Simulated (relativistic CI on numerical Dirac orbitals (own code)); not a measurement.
Inner-shell lines of Re71+

These numbers are calculated, not measured: Dirac-Coulomb-Breit CI, KLI orbitals optimised for each configuration, a model potential for QED, unscaled Slater integrals (own radial code, finite nucleus).

Configurations in the expansion: 1s2 2s2, 1s 2s2 2p, 1s 2s2 3p, 1s2 2s 2p, 1s 2s 2p2, 1s 2s 2p 3p. Levels of other configurations are missing.

The table holds the strongest lines. The upper levels have an inner-shell vacancy. Auger decay, open to those above the ionisation limit, is not computed, and radiative decays to configurations outside the model are missing too. Absolute energies can be off by a few tenths of a per cent, so close lines can change order. LS names give the leading component, which can be well under half, for lower levels too. Brackets number the levels in order of energy.

```tsv
E (eV)	Upper	Lower	A (s⁻¹)	gA (s⁻¹)
60547.1	1s 2s 2p2 5P_1 [8]	1s2 2s 2p 3P°_1 [3]	1.21e+16	3.64e+16
60557.9	1s 2s 2p2 5P_2 [12]	1s2 2s 2p 3P°_2 [4]	6.59e+15	3.30e+16
60572.4	1s 2s 2p2 3D_2 [15]	1s2 2s 2p 1P°_1 [5]	7.36e+15	3.68e+16
60576.2	1s 2s 2p2 3D_3 [13]	1s2 2s 2p 3P°_2 [4]	1.24e+16	8.71e+16
60581.4	1s 2s 2p2 5P_1 [8]	1s2 2s 2p 3P°_0 [2]	6.33e+15	1.90e+16
60607.7	1s 2s2 2p 3P°_1 [6]	1s2 2s2 1S_0 [1]	1.29e+16	3.86e+16
60616.9	1s 2s 2p2 3D_1 [17]	1s2 2s 2p 1P°_1 [5]	1.09e+16	3.26e+16
60637.5	1s 2s 2p2 3P_1 [14]	1s2 2s 2p 3P°_2 [4]	8.90e+15	2.67e+16
60698.4	1s 2s 2p2 1D_2 [18]	1s2 2s 2p 1P°_1 [5]	5.24e+15	2.62e+16
60704.7	1s 2s 2p2 3P_0 [9]	1s2 2s 2p 3P°_1 [3]	2.03e+16	2.03e+16
60791.0	1s 2s 2p2 1D_2 [18]	1s2 2s 2p 3P°_2 [4]	3.79e+15	1.89e+16
62177.1	1s 2s 2p2 3P_1 [14]	1s2 2s 2p 3P°_1 [3]	7.66e+15	2.30e+16
62197.5	1s 2s 2p2 5P_3 [20]	1s2 2s 2p 3P°_2 [4]	6.47e+15	4.53e+16
62204.6	1s 2s 2p2 3D_2 [15]	1s2 2s 2p 3P°_1 [3]	1.57e+16	7.85e+16
62211.4	1s 2s 2p2 3P_1 [14]	1s2 2s 2p 3P°_0 [2]	1.41e+16	4.24e+16
62241.4	1s 2s 2p2 3P_0 [16]	1s2 2s 2p 3P°_1 [3]	2.30e+16	2.30e+16
62249.2	1s 2s 2p2 3D_1 [17]	1s2 2s 2p 3P°_1 [3]	1.20e+16	3.61e+16
62281.5	1s 2s 2p2 1P_1 [23]	1s2 2s 2p 1P°_1 [5]	3.06e+16	9.17e+16
62283.5	1s 2s 2p2 3D_1 [17]	1s2 2s 2p 3P°_0 [2]	8.91e+15	2.67e+16
62295.1	1s 2s2 2p 1P°_1 [11]	1s2 2s2 1S_0 [1]	2.36e+16	7.09e+16
62298.0	1s 2s 2p2 3P_2 [21]	1s2 2s 2p 3P°_2 [4]	2.85e+16	1.42e+17
62330.6	1s 2s 2p2 1D_2 [18]	1s2 2s 2p 3P°_1 [3]	6.92e+15	3.46e+16
62335.1	1s 2s 2p2 3P_2 [24]	1s2 2s 2p 1P°_1 [5]	7.64e+15	3.82e+16
62336.1	1s 2s 2p2 3S_1 [22]	1s2 2s 2p 3P°_2 [4]	1.51e+16	4.53e+16
62374.1	1s 2s 2p2 1P_1 [23]	1s2 2s 2p 3P°_2 [4]	4.98e+15	1.50e+16
62397.8	1s 2s 2p2 1S_0 [25]	1s2 2s 2p 1P°_1 [5]	1.60e+16	1.60e+16
62427.7	1s 2s 2p2 3P_2 [24]	1s2 2s 2p 3P°_2 [4]	3.03e+15	1.52e+16
71841.9	1s 2s 2p 3p 3D_2 [28]	1s2 2s 2p 3P°_1 [3]	2.83e+15	1.42e+16
71935.1	1s 2s 2p 3p 3D_3 [44]	1s2 2s 2p 3P°_2 [4]	2.83e+15	1.98e+16
72351.3	1s 2s 2p 3p 3D_2 [38]	1s2 2s 2p 3P°_1 [3]	3.27e+15	1.64e+16
72413.6	1s 2s 2p 3p 3P_2 [53]	1s2 2s 2p 3P°_2 [4]	3.37e+15	1.69e+16
72425.6	1s 2s 2p 3p 5P_3 [54]	1s2 2s 2p 3P°_2 [4]	2.92e+15	2.05e+16
72436.5	1s 2s 2p 3p 3P_1 [55]	1s2 2s 2p 3P°_2 [4]	5.76e+15	1.73e+16
72504.6	1s 2s2 3p 1P°_1 [35]	1s2 2s2 1S_0 [1]	6.36e+15	1.91e+16
72513.0	1s 2s 2p 3p 3D_2 [43]	1s2 2s 2p 3P°_1 [3]	3.02e+15	1.51e+16
```

Cost: the calculation behind this needed 0.44 s on one thread (processor not recorded).
